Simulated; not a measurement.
Two isomers of C2H7FSi: A = `CC[SiH2]F`, B = `C[SiH2]CF`.

Program: an electronic-structure code. Geometries: PBE0-D4/def2-TZVP. ΔE: electronic, gas phase. CCSD(T)/CBS is the MP2 limit (def2-TZVPP, def2-QZVPP) plus CCSD(T) − MP2 in def2-TZVPP, frozen cores. This one scheme is used for every species. DFT in def2-TZVPP. B3LYP here is the variant with VWN-RPA as its local correlation; programs differ in this. Each species was taken in one conformer, which may not be the lowest.

Problem. Which isomer does CCSD(T)/CBS put lower? Give the gap. (An estimate is asked.)

Solution. The program gave: A, by 200.7 kJ/mol.

Problem. Give E(B) − E(A) in kJ/mol with r2SCAN-D4, MP2/def2-TZVPP, BLYP-D4, HF/def2-TZVPP, CCSD(T)/def2-TZVPP, B3LYP, CCSD(T)/def2-SVP. (Best estimate.)

Solution. Computed: r2SCAN-D4 191.4, MP2/def2-TZVPP 208.3, BLYP-D4 183.5, HF/def2-TZVPP 202.2, CCSD(T)/def2-TZVPP 198.0, B3LYP 189.2, CCSD(T)/def2-SVP 189.1. None reverses the order clearly.

Problem. Does the order hold for the free energy at 298.15 K (harmonic terms from PBE0-D4)? (Estimate.)

Solution. Computed: Yes: G(B) − G(A) = +194.5 kJ/mol, for one conformer each.

Largest T1 diagnostic: 0.011.

From r2SCAN to r2SCAN0 (25 % exact exchange), in def2-TZVPP and without D4, E(B) − E(A) moves by +4.8 kJ/mol. At CCSD(T), def2-SVP lies −11.5 kJ/mol from the extrapolated value and def2-TZVPP −2.7 kJ/mol.

Wall-clock times of runs on species here (11 atoms): BLYP-D4/def2-TZVPP single point (2 runs), 2.1 to 2.8 s each on 2 threads; CCSD(T)/def2-TZVPP single point (2 runs), 7.5 s to 8.8 min each on 2 threads, plus one NVIDIA H100 GPU for one of the runs. They ran on AMD EPYC 7R13 or Arm Neoverse V1. The hosts and some GPUs were shared with other jobs. The program was a development build.
